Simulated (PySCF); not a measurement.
PySCF job for C4H12O2Si, SMILES CO[Si](C)(C)OC, PBE/def2-TZVP. The structure is a stationary point at B3LYP-D3(BJ)/def2-SVP. The isomer is the one that the SMILES or the coordinates give; other isomers of the formula were not compared. One conformer was computed; it need not be the lowest.

```python
import numpy as np
from pyscf import gto, scf, dft, lo
from pyscf.data import radii

mol = gto.M(
    atom='''
    C    -2.05326632   -1.41968796    0.44057794
    O    -0.76275661   -0.92289226    0.67588634
    Si   -0.03382967    0.36609161   -0.10416335
    C    -0.80710678    1.98972350    0.39074892
    C    -0.09617486    0.08366121   -1.95819878
    O     1.53234462    0.39436144    0.44786911
    C     2.41953522   -0.69843300    0.40714510
    H    -2.22883688   -2.28961672    1.09390842
    H    -2.19199520   -1.75143252   -0.60660503
    H    -2.83745058   -0.67012731    0.66256966
    H    -1.86965941    2.03042034    0.10010707
    H    -0.29201745    2.83522066   -0.09257835
    H    -0.74308770    2.12743438    1.48146916
    H     0.35228551   -0.88623520   -2.22826647
    H     0.45603336    0.87430526   -2.49157253
    H    -1.13245259    0.08826690   -2.33485444
    H     3.34021686   -0.42883341    0.94865099
    H     1.98452358   -1.59474233    0.88377656
    H     2.70142811   -0.96327831   -0.63000065
    ''',
    basis='def2-TZVP',
    charge=0,
    spin=0,
    max_memory=1600,
    verbose=4,
)
mf = dft.RKS(mol, xc='pbe').density_fit(auxbasis='def2-universal-jkfit')
mf.grids.level = 3
mf.conv_tol = 1e-10
mf.max_cycle = 100
mf.kernel()
mf.analyze()

dm = mf.make_rdm1()
dma, dmb = (dm[0], dm[1]) if dm.ndim == 3 else (dm / 2, dm / 2)
S, Zs, sl = mol.intor('int1e_ovlp'), mol.atom_charges(), mol.aoslice_by_atom()[:, 2:]
def atom_sum(d, blocks=sl):
    return np.array([d[p0:p1].sum() for p0, p1 in blocks])
pop = {'Mulliken': (atom_sum(np.diag(dma @ S)), atom_sum(np.diag(dmb @ S)))}
for name, c in (('lowdin', lo.orth_ao(mol, 'lowdin', pre_orth_ao=None)), ('meta_lowdin', lo.orth_ao(mol, 'meta_lowdin'))):
    c = S @ c
    pop[name] = (atom_sum(np.diag(c.T @ dma @ c)), atom_sum(np.diag(c.T @ dmb @ c)))
orbo = mf.mo_coeff[:, mf.mo_occ > 0]
c = S @ lo.vec_lowdin(lo.iao.iao(mol, orbo), S)
ref = lo.iao.reference_mol(mol).aoslice_by_atom()[:, 2:]
pop['IAO'] = (atom_sum(np.diag(c.T @ dma @ c), ref), atom_sum(np.diag(c.T @ dmb @ c), ref))
for name, (a, b) in pop.items():
    print(name, 'charges', (Zs - a - b).round(4), 'spin', (a - b).round(4))
PS, RS = (dma + dmb) @ S, (dma - dmb) @ S
mayer = np.array([[(PS[a:b, c:d] * PS[c:d, a:b].T + RS[a:b, c:d] * RS[c:d, a:b].T).sum() for c, d in sl] for a, b in sl])
c = S @ lo.orth_ao(mol, 'lowdin', pre_orth_ao=None)
wa, wb = c.T @ dma @ c, c.T @ dmb @ c
wiberg = np.array([[2 * (wa[a:b, e:f]**2 + wb[a:b, e:f]**2).sum() for e, f in sl] for a, b in sl])
for i in range(mol.natm):
    for j in range(i):
        if max(mayer[i, j], wiberg[i, j]) > 0.1:
            print(f'bond order {mol.atom_symbol(j)}{j + 1}-{mol.atom_symbol(i)}{i + 1}: Mayer {mayer[i, j]:.3f}, Wiberg (Lowdin) {wiberg[i, j]:.3f}')
# multipoles about the centre of nuclear charge
Zn = np.array([gto.charge(mol.atom_pure_symbol(i)) for i in range(mol.natm)])
O = Zn @ mol.atom_coords() / Zn.sum()
R = mol.atom_coords() - O
with mol.with_common_orig(O):
    r, rr = mol.intor('int1e_r'), mol.intor('int1e_rr').reshape(3, 3, mol.nao, mol.nao)
dip = (Zs @ R - np.einsum('xij,ij->x', r, dma + dmb)) * 2.541746473
q2 = np.einsum('a,ax,ay->xy', Zs, R, R) - np.einsum('xyij,ij->xy', rr, dma + dmb)
quad = (1.5 * q2 - 0.5 * np.trace(q2) * np.eye(3)) * 1.3450342
print('dipole / D', dip.round(4), 'traceless quadrupole (Buckingham) / D A', quad.round(4))
# charges fitted to the electrostatic potential on shells of 1.4 to 2.0 van der Waals radii
rv = radii.VDW[Zn]
leb = dft.LebedevGrid.MakeAngularGrid(50)[:, :3]
pts = np.vstack([p for s in (1.4, 1.6, 1.8, 2.0) for i in range(mol.natm) for p in [mol.atom_coord(i) + s * rv[i] * leb]
                 for p in [p[(np.linalg.norm(p[:, None] - mol.atom_coords(), axis=2) >= s * rv - 1e-6).all(1)]]])
A = 1 / np.linalg.norm(pts[:, None] - mol.atom_coords(), axis=2)
V = A @ Zs - np.hstack([np.einsum('gij,ij->g', mol.intor('int1e_grids', grids=p), dma + dmb) for p in np.array_split(pts, 40)])
n = mol.natm
esp = np.linalg.solve(np.block([[A.T @ A, np.ones((n, 1))], [np.ones((1, n)), np.zeros((1, 1))]]), np.r_[A.T @ V, mol.charge])[:n]
print('ESP charges', esp.round(4))
```

It prints:

```
[...]
pop of  1 O 3s            0.00359
pop of  1 O 4s            0.00085
pop of  1 O 5s            0.00010
pop of  1 O 2px           1.44837
pop of  1 O 2py           1.69143
pop of  1 O 2pz           1.80856
pop of  1 O 3px           0.00344
pop of  1 O 3py           0.00504
pop of  1 O 3pz           0.00583
pop of  1 O 4px           0.00022
pop of  1 O 4py           0.00088
pop of  1 O 4pz           0.00056
pop of  1 O 3dxy          0.00136
pop of  1 O 3dyz          0.00262
pop of  1 O 3dz^2         0.00166
pop of  1 O 3dxz          0.00136
pop of  1 O 3dx2-y2       0.00188
pop of  1 O 4dxy          0.00015
pop of  1 O 4dyz          0.00040
pop of  1 O 4dz^2         0.00017
pop of  1 O 4dxz          0.00014
pop of  1 O 4dx2-y2       0.00023
pop of  1 O 4f-3          0.00025
pop of  1 O 4f-2          0.00020
pop of  1 O 4f-1          0.00010
pop of  1 O 4f+0          0.00013
pop of  1 O 4f+1          0.00010
pop of  1 O 4f+2          0.00005
pop of  1 O 4f+3          0.00024
pop of  2 Si 1s           1.99998
pop of  2 Si 2s           1.99958
pop of  2 Si 3s           0.88287
pop of  2 Si 4s           0.00475
pop of  2 Si 5s           0.00047
pop of  2 Si 2px          1.99979
pop of  2 Si 2py          1.99980
pop of  2 Si 2pz          1.99980
pop of  2 Si 3px          0.49906
pop of  2 Si 3py          0.59543
pop of  2 Si 3pz          0.64400
pop of  2 Si 4px          0.00729
pop of  2 Si 4py          0.00751
pop of  2 Si 4pz          0.00924
pop of  2 Si 5px          0.00223
pop of  2 Si 5py          0.00198
pop of  2 Si 5pz          0.00162
pop of  2 Si 6px          0.00022
pop of  2 Si 6py          0.00020
pop of  2 Si 6pz          0.00019
pop of  2 Si 3dxy         0.01094
pop of  2 Si 3dyz         0.00500
pop of  2 Si 3dz^2        0.01330
pop of  2 Si 3dxz         0.01135
pop of  2 Si 3dx2-y2      0.01151
pop of  2 Si 4dxy         0.00354
pop of  2 Si 4dyz         0.00275
pop of  2 Si 4dz^2        0.00381
pop of  2 Si 4dxz         0.00271
pop of  2 Si 4dx2-y2      0.00350
pop of  2 Si 4f-3         0.00102
pop of  2 Si 4f-2         0.00019
pop of  2 Si 4f-1         0.00045
pop of  2 Si 4f+0         0.00089
pop of  2 Si 4f+1         0.00074
pop of  2 Si 4f+2         0.00029
pop of  2 Si 4f+3         0.00061
pop of  3 C 1s            1.99985
pop of  3 C 2s            1.08987
pop of  3 C 3s            0.00180
pop of  3 C 4s            0.00316
pop of  3 C 5s            0.00027
pop of  3 C 2px           1.15088
pop of  3 C 2py           1.22306
pop of  3 C 2pz           1.15005
pop of  3 C 3px           0.00249
pop of  3 C 3py           0.00160
pop of  3 C 3pz           0.00169
pop of  3 C 4px           0.00046
pop of  3 C 4py           0.00055
pop of  3 C 4pz           0.00030
pop of  3 C 3dxy          0.00086
pop of  3 C 3dyz          0.00069
pop of  3 C 3dz^2         0.00096
pop of  3 C 3dxz          0.00077
pop of  3 C 3dx2-y2       0.00090
pop of  3 C 4dxy          0.00029
pop of  3 C 4dyz          0.00030
pop of  3 C 4dz^2         0.00037
pop of  3 C 4dxz          0.00008
pop of  3 C 4dx2-y2       0.00046
pop of  3 C 4f-3          0.00007
pop of  3 C 4f-2          0.00005
pop of  3 C 4f-1          0.00014
pop of  3 C 4f+0          0.00110
pop of  3 C 4f+1          0.00005
pop of  3 C 4f+2          0.00004
pop of  3 C 4f+3          0.00091
pop of  4 C 1s            1.99985
pop of  4 C 2s            1.09377
pop of  4 C 3s            0.00188
pop of  4 C 4s            0.00288
pop of  4 C 5s            0.00026
pop of  4 C 2px           1.13158
pop of  4 C 2py           1.13849
pop of  4 C 2pz           1.26041
pop of  4 C 3px           0.00170
pop of  4 C 3py           0.00146
pop of  4 C 3pz           0.00249
pop of  4 C 4px           0.00025
pop of  4 C 4py           0.00030
pop of  4 C 4pz           0.00063
pop of  4 C 3dxy          0.00084
pop of  4 C 3dyz          0.00057
pop of  4 C 3dz^2         0.00122
pop of  4 C 3dxz          0.00056
pop of  4 C 3dx2-y2       0.00091
pop of  4 C 4dxy          0.00015
pop of  4 C 4dyz          0.00047
pop of  4 C 4dz^2         0.00012
pop of  4 C 4dxz          0.00057
pop of  4 C 4dx2-y2       0.00017
pop of  4 C 4f-3          0.00003
pop of  4 C 4f-2          0.00007
pop of  4 C 4f-1          0.00021
pop of  4 C 4f+0          0.00099
pop of  4 C 4f+1          0.00006
pop of  4 C 4f+2          0.00005
pop of  4 C 4f+3          0.00087
pop of  5 O 1s            1.99993
pop of  5 O 2s            1.61162
pop of  5 O 3s            0.00288
pop of  5 O 4s            0.00088
pop of  5 O 5s            0.00008
pop of  5 O 2px           1.51511
pop of  5 O 2py           1.59856
pop of  5 O 2pz           1.82963
pop of  5 O 3px           0.00353
pop of  5 O 3py           0.00433
pop of  5 O 3pz           0.00614
pop of  5 O 4px           0.00092
pop of  5 O 4py           0.00021
pop of  5 O 4pz           0.00042
pop of  5 O 3dxy          0.00213
pop of  5 O 3dyz          0.00127
pop of  5 O 3dz^2         0.00193
pop of  5 O 3dxz          0.00169
pop of  5 O 3dx2-y2       0.00208
pop of  5 O 4dxy          0.00015
pop of  5 O 4dyz          0.00011
pop of  5 O 4dz^2         0.00026
pop of  5 O 4dxz          0.00031
pop of  5 O 4dx2-y2       0.00025
pop of  5 O 4f-3          0.00015
pop of  5 O 4f-2          0.00008
pop of  5 O 4f-1          0.00008
pop of  5 O 4f+0          0.00016
pop of  5 O 4f+1          0.00019
pop of  5 O 4f+2          0.00010
pop of  5 O 4f+3          0.00031
pop of  6 C 1s            1.99985
pop of  6 C 2s            1.01909
pop of  6 C 3s            0.00323
pop of  6 C 4s            0.00123
pop of  6 C 5s            0.00010
pop of  6 C 2px           1.00687
pop of  6 C 2py           0.93506
pop of  6 C 2pz           1.14057
pop of  6 C 3px           0.00333
pop of  6 C 3py           0.00556
pop of  6 C 3pz           0.00318
pop of  6 C 4px           0.00076
pop of  6 C 4py           0.00047
pop of  6 C 4pz           0.00030
pop of  6 C 3dxy          0.00183
pop of  6 C 3dyz          0.00190
pop of  6 C 3dz^2         0.00139
pop of  6 C 3dxz          0.00183
pop of  6 C 3dx2-y2       0.00274
pop of  6 C 4dxy          0.00014
pop of  6 C 4dyz          0.00007
pop of  6 C 4dz^2         0.00014
pop of  6 C 4dxz          0.00016
pop of  6 C 4dx2-y2       0.00022
pop of  6 C 4f-3          0.00019
pop of  6 C 4f-2          0.00033
pop of  6 C 4f-1          0.00019
pop of  6 C 4f+0          0.00061
pop of  6 C 4f+1          0.00026
pop of  6 C 4f+2          0.00009
pop of  6 C 4f+3          0.00048
pop of  7 H 1s            0.87036
pop of  7 H 2s            0.00460
pop of  7 H 3s            0.00267
pop of  7 H 2px           0.00011
pop of  7 H 2py           0.00044
pop of  7 H 2pz           0.00033
pop of  8 H 1s            0.89493
pop of  8 H 2s            0.00402
pop of  8 H 3s            0.00259
pop of  8 H 2px           0.00019
pop of  8 H 2py           0.00018
pop of  8 H 2pz           0.00069
pop of  9 H 1s            0.89458
pop of  9 H 2s            0.00410
pop of  9 H 3s            0.00259
pop of  9 H 2px           0.00042
pop of  9 H 2py           0.00048
pop of  9 H 2pz           0.00016
pop of  10 H 1s           0.86410
pop of  10 H 2s           0.00317
pop of  10 H 3s           0.00223
pop of  10 H 2px          0.00052
pop of  10 H 2py          0.00014
pop of  10 H 2pz          0.00008
pop of  11 H 1s           0.85601
pop of  11 H 2s           0.00349
pop of  11 H 3s           0.00232
pop of  11 H 2px          0.00019
pop of  11 H 2py          0.00040
pop of  11 H 2pz          0.00013
pop of  12 H 1s           0.85379
pop of  12 H 2s           0.00415
pop of  12 H 3s           0.00241
pop of  12 H 2px          0.00005
pop of  12 H 2py          0.00011
pop of  12 H 2pz          0.00049
pop of  13 H 1s           0.86250
pop of  13 H 2s           0.00352
pop of  13 H 3s           0.00235
pop of  13 H 2px          0.00011
pop of  13 H 2py          0.00040
pop of  13 H 2pz          0.00017
pop of  14 H 1s           0.85859
pop of  14 H 2s           0.00336
pop of  14 H 3s           0.00230
pop of  14 H 2px          0.00017
pop of  14 H 2py          0.00028
pop of  14 H 2pz          0.00026
pop of  15 H 1s           0.86379
pop of  15 H 2s           0.00307
pop of  15 H 3s           0.00225
pop of  15 H 2px          0.00046
pop of  15 H 2py          0.00005
pop of  15 H 2pz          0.00024
pop of  16 H 1s           0.87096
pop of  16 H 2s           0.00452
pop of  16 H 3s           0.00265
pop of  16 H 2px          0.00046
pop of  16 H 2py          0.00017
pop of  16 H 2pz          0.00025
pop of  17 H 1s           0.88268
pop of  17 H 2s           0.00489
pop of  17 H 3s           0.00277
pop of  17 H 2px          0.00036
pop of  17 H 2py          0.00048
pop of  17 H 2pz          0.00024
pop of  18 H 1s           0.89397
pop of  18 H 2s           0.00398
pop of  18 H 3s           0.00257
pop of  18 H 2px          0.00017
pop of  18 H 2py          0.00017
pop of  18 H 2pz          0.00071
 [note: PySCF takes these on meta-Lowdin orbitals]
 ** Mulliken atomic charges  **
charge of    0C =     -0.12884
charge of    1O =     -0.59392
charge of    2Si =      1.27138
charge of    3C =     -0.63407
charge of    4C =     -0.64378
charge of    5O =     -0.58552
charge of    6C =     -0.13215
charge of    7H =      0.12148
charge of    8H =      0.09740
charge of    9H =      0.09768
charge of   10H =      0.12976
charge of   11H =      0.13748
charge of   12H =      0.13899
charge of   13H =      0.13095
charge of   14H =      0.13504
charge of   15H =      0.13013
charge of   16H =      0.12100
charge of   17H =      0.10858
charge of   18H =      0.09843
Dipole moment(X, Y, Z, Debye): -0.86436, -0.39997, -1.02719
Mulliken charges [-0.2226 -0.2967  0.5073 -0.4493 -0.4995 -0.3085 -0.2174  0.1271  0.108
  0.1075  0.1219  0.132   0.1402  0.1336  0.1353  0.1277  0.1255  0.1225
  0.1054] spin [0. 0. 0. 0. 0. 0. 0. 0. 0. 0. 0. 0. 0. 0. 0. 0. 0. 0. 0.]
lowdin charges [-0.3875  0.097  -0.0054 -0.4265 -0.4377  0.1021 -0.3788  0.1106  0.1021
  0.1025  0.1315  0.1353  0.1372  0.1331  0.1346  0.1313  0.1097  0.1069
  0.1021] spin [0. 0. 0. 0. 0. 0. 0. 0. 0. 0. 0. 0. 0. 0. 0. 0. 0. 0. 0.]
meta_lowdin charges [-0.1288 -0.5939  1.2714 -0.6341 -0.6438 -0.5855 -0.1322  0.1215  0.0974
  0.0977  0.1298  0.1375  0.139   0.131   0.135   0.1301  0.121   0.1086
  0.0984] spin [0. 0. 0. 0. 0. 0. 0. 0. 0. 0. 0. 0. 0. 0. 0. 0. 0. 0. 0.]
IAO charges [-0.2086 -0.6243  1.4298 -0.7679 -0.7781 -0.6177 -0.2135  0.151   0.1233
  0.1238  0.1571  0.1658  0.1681  0.1591  0.1634  0.1578  0.1506  0.1357
  0.1246] spin [0. 0. 0. 0. 0. 0. 0. 0. 0. 0. 0. 0. 0. 0. 0. 0. 0. 0. 0.]
bond order C1-O2: Mayer 0.997, Wiberg (Lowdin) 1.565
bond order C1-Si3: Mayer 0.036, Wiberg (Lowdin) 0.185
bond order O2-Si3: Mayer 1.173, Wiberg (Lowdin) 1.471
bond order Si3-C4: Mayer 1.001, Wiberg (Lowdin) 1.166
bond order Si3-C5: Mayer 0.954, Wiberg (Lowdin) 1.150
bond order Si3-O6: Mayer 1.216, Wiberg (Lowdin) 1.505
bond order Si3-C7: Mayer 0.042, Wiberg (Lowdin) 0.192
bond order O6-C7: Mayer 0.981, Wiberg (Lowdin) 1.540
bond order C1-H8: Mayer 0.968, Wiberg (Lowdin) 0.938
bond order C1-H9: Mayer 0.963, Wiberg (Lowdin) 0.936
bond order C1-H10: Mayer 0.963, Wiberg (Lowdin) 0.937
bond order C4-H11: Mayer 0.944, Wiberg (Lowdin) 0.898
bond order C4-H12: Mayer 0.942, Wiberg (Lowdin) 0.896
bond order C4-H13: Mayer 0.948, Wiberg (Lowdin) 0.895
bond order C5-H14: Mayer 0.949, Wiberg (Lowdin) 0.899
bond order C5-H15: Mayer 0.945, Wiberg (Lowdin) 0.898
bond order C5-H16: Mayer 0.942, Wiberg (Lowdin) 0.899
bond order C7-H17: Mayer 0.968, Wiberg (Lowdin) 0.939
bond order C7-H18: Mayer 0.961, Wiberg (Lowdin) 0.935
bond order C7-H19: Mayer 0.965, Wiberg (Lowdin) 0.937
dipole / D [-0.8644 -0.4    -1.0272] traceless quadrupole (Buckingham) / D A [[ 3.8497 -1.6004 -0.5245]
 [-1.6004 -0.6891 -0.4009]
 [-0.5245 -0.4009 -3.1605]]
ESP charges [-0.3065 -0.333   1.1066 -0.9042 -0.6717 -0.4103 -0.2634  0.1425  0.1045
  0.109   0.2143  0.2094  0.2109  0.1543  0.1502  0.144   0.1472  0.0917
  0.1046]
```

The calculation finished and met its thresholds.
